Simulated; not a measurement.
`BC1CC1` and `BC1(O)CC1` differ in one atom or group.

PBE0-D4/def2-TZVP geometries, multiplicity 1. Each molecule was computed in one conformer, which needn't be the lowest.

| property | `BC1CC1` |
| --- | --- |
| HOMO energy (ωB97M-V/def2-TZVPP) / eV | -10.68 |
| size of the dipole moment (ωB97M-V/def2-TZVPP) / D | 1.25 |
| LUMO energy (B3LYP/def2-TZVPP) / eV | -1.32 |
| HOMO energy (PBE0/def2-TZVPP) / eV | -8.38 |
| HOMO–LUMO gap (PBE0/def2-TZVPP) / eV | 7.29 |
| LUMO energy (ωB97M-V/def2-TZVPP) / eV | 0.78 |

Problem. What does the change do to each property? (Best estimate.)

Solution. The program gave:
```tsv
property	`BC1(O)CC1`	shift
HOMO energy (ωB97M-V/def2-TZVPP) / eV	-9.55	1.13
size of the dipole moment (ωB97M-V/def2-TZVPP) / D	1.11	-0.14
LUMO energy (B3LYP/def2-TZVPP) / eV	0.28	1.60
HOMO energy (PBE0/def2-TZVPP) / eV	-7.33	1.05
HOMO–LUMO gap (PBE0/def2-TZVPP) / eV	7.87	0.58
LUMO energy (ωB97M-V/def2-TZVPP) / eV	2.14	1.36
```

With PBE0 the HOMO rises by 1.05 eV and the LUMO rises by 1.62 eV, so the gap widens by about 0.57 eV. PBE moves the HOMO by 0.97 eV and ωB97M-V by 1.13 eV. Dipoles are sizes alone; their direction can turn.

B3LYP here is the variant with VWN-RPA as its local correlation; programs differ in this.

Positive LUMOs are unbound, so they and the gaps depend on the basis.

Wall-clock times of runs on species here (11 to 12 atoms): PBE0-D4/def2-TZVPP single point (2 runs), 2.5 to 3.2 s each on 2 to 4 threads; PBE0-D4/def2-TZVP vibrational analysis, 2.6 min on 2 threads. The processor was Arm Neoverse V1. The hosts were shared with other jobs. The program was a development build.
